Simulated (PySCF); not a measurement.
C7H7F.
Numbering: `[CH3:1][c:2]1[cH:3][cH:4][cH:5][c:6]([F:7])[cH:8]1`

Cartesian coordinates in Å at the GFN2-xTB level; atoms count from 1:
```xyz
15
C7H7F angstrom
C      2.2181   -0.1139   -0.0862
C      0.7227   -0.0459   -0.0435
C     -0.0443   -1.2050   -0.0734
C     -1.4254   -1.1470   -0.0136
C     -2.0730    0.0728    0.0769
C     -1.3014    1.2189    0.1092
F     -1.9142    2.4202    0.1999
C      0.0781    1.1804    0.0516
H      2.5507   -0.9829   -0.6487
H      2.6142   -0.1961    0.9264
H      2.6352    0.7822   -0.5388
H      0.4483   -2.1637   -0.1451
H     -2.0037   -2.0585   -0.0378
H     -3.1478    0.1440    0.1209
H      0.6380    2.1023    0.0804
```

NICS is the negative of the GIAO shielding at a point without a nucleus: at the ring centre (0) and 1 Å above and below it (1); zz is the component along the ring normal. Level: GIAO PBE0/pcSseg-1 (PySCF, non-relativistic, gas phase) on the GFN2-xTB geometry, one conformer.

Ring bond lengths (Å), with Mayer bond orders in brackets: C2–C3 1.390 (1.41), C3–C4 1.384 (1.45), C4–C5 1.384 (1.41), C5–C6 1.382 (1.43), C6–C8 1.381 (1.43), C8–C2 1.389 (1.38).

**Question.** What do the NICS probes read (ppm)?

**Answer.** 
```tsv
ring	type	NICS(0)	NICS(1), two faces	NICS(1)zz, two faces	rms pucker (Å)	centre to ring atoms, mean (Å)
C2–C3–C4–C5–C6–C8	6-membered carbocycle; formal bonds all aromatic	-10.2	-11.3 / -11.2	-27.6 / -27.4	0.00	1.38
```

**Question.** What do they say, and how far can they be read as aromaticity?

**Answer.** 
- C2–C3–C4–C5–C6–C8: mean NICS(1)zz -27.5 ppm, shielded. For a flat ring without four-coordinate atoms the NICS criterion counts such a value as aromatic.

**Question.** What does the geometric index give? HOMA = 1 − mean of α(R − Ropt)² over the ring bonds, with Krygowski's 1993 parameters (CC: Ropt 1.388 Å, α 257.7 Å⁻²).

**Answer.** 
- C2–C3–C4–C5–C6–C8: HOMA 0.99 = 1 − EN − GEO, with mean bond length 1.385 Å, EN = α(Ropt − mean)² = 0.002 and GEO = α × variance = 0.003. The geometric and the magnetic index point the same way.

**Question.** What is the mean of the two in-plane components of NICS at the first NICS(1) probe listed for ring C2–C3–C4–C5–C6–C8, 1 Å off the ring?

**Answer.** The isotropic value is a third of the trace: (3 × -11.3 − (-27.6))/2 = -3.2 ppm.

**Question.** What are the shieldings of the ring atoms and their hydrogens in the same run (means over atoms taken as equivalent)?

**Answer.** 
| atoms | environment | σ isotropic (ppm) |
| --- | --- | --- |
| C2 | substituted aromatic carbon | 40.6 |
| C3 | aromatic CH carbon | 57.6 |
| C4 | aromatic CH carbon | 51.4 |
| C5 | aromatic CH carbon | 68.9 |
| C6 | aromatic C–F carbon | 13.7 |
| C8 | aromatic CH carbon | 65.5 |
| H12 | aromatic hydrogen | 24.51 |
| H13 | aromatic hydrogen | 24.17 |
| H14 | aromatic hydrogen | 24.58 |
| H15 | aromatic hydrogen | 24.54 |

The PBE0/pcSseg-1 NMR shielding run behind this (15 atoms in its input) took 19 s on one thread (processor not recorded).
